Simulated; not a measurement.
Ionisation ladder of argon, from Ar+ to Ar11+. Each ion is in the ground configuration listed by NIST, and IE = E(next ion) - E(this ion). Calculated with a radial shooting solver on a logarithmic mesh with Libxc functionals: non-relativistic Kohn-Sham, LDA (Slater exchange, Perdew-Wang correlation), spin-polarised, spherical densities, point nucleus; open shells are filled with parallel spins first.

\begin{tabular}{lrrrrrrrrr}
species & configuration & E (hartree) & IE, Delta-SCF (eV) & -e(HOMO) (eV) & HOMO & <r> HOMO (bohr) & IE, NIST (eV) & kind & error (eV) \\ \hline
Ar+ & [Ne] 3s2 3p5 & -525.35412 & 27.887 & 21.711 & 3p down & 1.56 & 27.630 & exp. & +0.258 \\
Ar2+ & [Ne] 3s2 3p4 & -524.32928 & 40.840 & 34.232 & 3p down & 1.48 & 40.74 & semi-emp. & +0.105 \\
Ar3+ & [Ne] 3s2 3p3 & -522.82843 & 59.113 & 51.512 & 3p up & 1.39 & 59.6 & semi-emp. & -0.467 \\
Ar4+ & [Ne] 3s2 3p2 & -520.65606 & 74.842 & 66.854 & 3p up & 1.33 & 74.8 & semi-emp. & +0.002 \\
Ar5+ & [Ne] 3s2 3p1 & -517.90566 & 91.162 & 82.932 & 3p up & 1.28 & 91.29 & exp. & -0.128 \\
Ar6+ & [Ne] 3s2 & -514.55551 & 123.95 & 115.76 & 3s & 1.19 & 124.4 & semi-emp. & -0.5 \\
Ar7+ & [Ne] 3s1 & -510.00032 & 143.70 & 135.46 & 3s up & 1.15 & 143.46 & semi-emp. & +0.2 \\
Ar8+ & [Ne] & -504.71939 & 422.68 & 394.73 & 2p & 0.371 & 422.6 & semi-emp. & +0.1 \\
Ar9+ & [He] 2s2 2p5 & -489.18606 & 479.74 & 450.95 & 2p down & 0.360 & 479.8 & semi-emp. & 0.0 \\
Ar10+ & [He] 2s2 2p4 & -471.55608 & 537.76 & 508.70 & 2p down & 0.350 & 540 & semi-emp. & -2.6 \\
Ar11+ & [He] 2s2 2p3 & -451.79391 & 619.81 & 587.34 & 2p up & 0.337 & 619.0 & semi-emp. & +0.8 \\
\end{tabular}

Reference values: NIST Atomic Spectra Database (exp. = measured, semi-emp. = semi-empirical, theory = theoretical value adopted there). Errors are taken from the NIST values before rounding. The ionisation energy per charge of the ion left behind rises most, in proportion, at Ar8+ ([Ne]), from 17.963 to 46.965 eV. Against the entries that are not theoretical the mean signed error is 0.0 % and the largest +0.9 %. Open shells are spherical and high-spin; term and fine-structure splittings are not resolved.

Cost: 12 timed runs behind this needed 0.06 to 3.6 s of wall time each (median 0.08 s), on one thread (processor not recorded).
